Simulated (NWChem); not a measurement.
CH$_{5}$AlF$_{2}$S; SMILES of its parts S.[F][Al]([F])[CH3]

```xyz
10

Al     0.0145     0.6446     0.0895
F      1.0916     0.5774    -1.2169
F      0.7958     0.6406     1.5931
C     -1.7587     1.4160    -0.1146
H     -2.4261     1.1294     0.7242
H     -2.2376     1.0900    -1.0609
H     -1.7111     2.5251    -0.1341
S     -0.2666    -1.9325     0.1172
H      0.7764    -1.9371    -0.7636
H      0.5719    -1.8948     1.1939
```
Atoms are numbered in this order, from 1.

Program: NWChem. Pople sets run with spherical d functions. Structure relaxed at the PBE-D3(BJ)/def2-SVP level. Atomic charges in e: unrestrained fits to the electrostatic potential beside Mulliken populations; buried atoms are poorly determined by the fit.

Task: What does the run give for Hartree-Fock/6-31G*? Quantities: ESP Al1; Mulliken Al1; ESP F2; Mulliken F2; ESP F3; Mulliken F3; ESP C4; Mulliken C4; ESP S8; Mulliken S8; relative RMS misfit of the potential (%).

Result: The ESP Al1 is 1.28 and the Mulliken Al1 is 1.39. The ESP F2 is -0.57. The Mulliken F2 is -0.61 and the ESP F3 is -0.57. The Mulliken F3 is -0.61. The ESP C4 comes out as -0.72 and the Mulliken C4 is -0.82. The ESP S8 comes out as -0.23. The Mulliken S8 is -0.26 and the relative RMS misfit of the potential (%) is 21.
